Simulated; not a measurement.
Reactions of C4H6O2, SMILES `O=CCC1CO1`.

Gas-phase electronic energies from the program, PBE0-D4/def2-TZVP geometries. CCSD(T)/CBS is the MP2 limit (def2-TZVPP, def2-QZVPP) plus CCSD(T) − MP2 in def2-TZVPP, frozen cores. This one scheme is used for every species. DFT in def2-TZVPP. Elements past krypton have def2 core potentials. For I outer-core shells are correlated without core-valence functions, which leaves a few kJ/mol of doubt a bond. Each species was taken in one conformer, which may not be the lowest.

| reaction | CCSD(T)/CBS(def2) (eV) |
| --- | --- |
| `O=CCC1CO1` + `N[SiH3]` → `O=CN[SiH3]` + `CC1CO1` | -0.62 |
| `O=CCC1CO1` + H₂O → `OCC1CO1` + `C=O` | 0.81 |
| `O=CCC1CO1` + `BS` → `BSC=O` + `CC1CO1` | ? |
| `O=CCC1CO1` + `BCl` → `O=CCBCl` + `C1CO1` | -0.36 |
| `O=CCC1CO1` + `O[SiH3]` → `[SiH3]OC1CO1` + `CC=O` | ? |
| `O=CCC1CO1` + HI → `IC1CO1` + `CC=O` | 0.15 |

(1) Fill in the missing values. (Estimate.)

Largest T1 diagnostic: 0.018, for `BSC=O`.

Answers

(1) Computed: `O=CCC1CO1` + `BS` → `BSC=O` + `CC1CO1`: -0.10 eV; `O=CCC1CO1` + `O[SiH3]` → `[SiH3]OC1CO1` + `CC=O`: +0.23 eV.

Wall-clock times of runs on species here: PBE0-D4/def2-TZVP vibrational analysis (16 runs), 0.8 s to 3.2 min each. They ran on 2 to 4 threads of various AMD EPYC, Arm Neoverse and Intel Xeon processors (where recorded). Some shared hosts; development build.
